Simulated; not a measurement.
Reactions of Ge2H6O2, SMILES `[OH][GeH2][GeH2][OH]`.

Computed with an electronic-structure code on PBE0-D4/def2-TZVP structures; ΔE is electronic, products minus reactants. CBS: MP2 limit from def2 TZ/QZ plus the TZ coupled-cluster correction, frozen cores. This one scheme is used for every species. Functionals use def2-TZVPP. Open shells (•) are unrestricted, without spin–orbit coupling. For Ge, Se outer-core shells are correlated without core-valence functions, which leaves a few kJ/mol of doubt a bond. Scalar relativity is left out up to krypton. Each species was taken in one conformer, which may not be the lowest.

```
                                                                          reaction  ωB97M-V (kJ/mol)
                        `[OH][GeH2][GeH2][OH]` + H–F → `[OH][GeH2][GeH2][F]` + H₂O               -37
                  `[OH][GeH2][GeH2][OH]` + H₂Se → `[OH][GeH2][SeH]` + `[OH][GeH3]`               -47
                 `[OH][GeH2][GeH2][OH]` + `C#C` → `C#[C][GeH2][OH]` + `[OH][GeH3]`                 4
                `[OH][GeH2][GeH2][OH]` + `NCF` → `[OH][GeH2][NH]CF` + `[OH][GeH3]`                -1
`[OH][GeH2][GeH2][OH]` + `C=C[SiH2]O` → `O[SiH2]/C=[CH]\[GeH2][OH]` + `[OH][GeH3]`                27
                                          `[OH][GeH2][GeH2][OH]` → 2 `[OH][GeH2]`•               279
                               `[OH][GeH2][GeH2][OH]` → `[OH][GeH3]` + `[OH][GeH]`               112
                  `[OH][GeH2][GeH2][OH]` + CH₃SH → `C[S][GeH2][OH]` + `[OH][GeH3]`               -31
```

Problem. Give the CCSD(T)/CBS values in the same order. (An estimate is asked.)

Solution. The program gave: -32, -47, 3, -2, 25, 303, 120, -32 kJ/mol.

Largest T1 diagnostic: 0.016, for `[OH][GeH]`.

Wall times of runs on species here (2 to 14 atoms): PBE0-D4/def2-TZVPP single point (17 runs), 0.15 to 5.5 s each on 2 to 4 threads, plus one NVIDIA H100 GPU for one of the runs; PBE0-D4/def2-TZVP vibrational analysis (14 runs), 0.8 s to 4 min each on 2 to 4 threads. They ran on various AMD EPYC, Arm Neoverse and Intel Xeon processors (where recorded). Some hosts and some GPUs were shared, and the program was a development build.
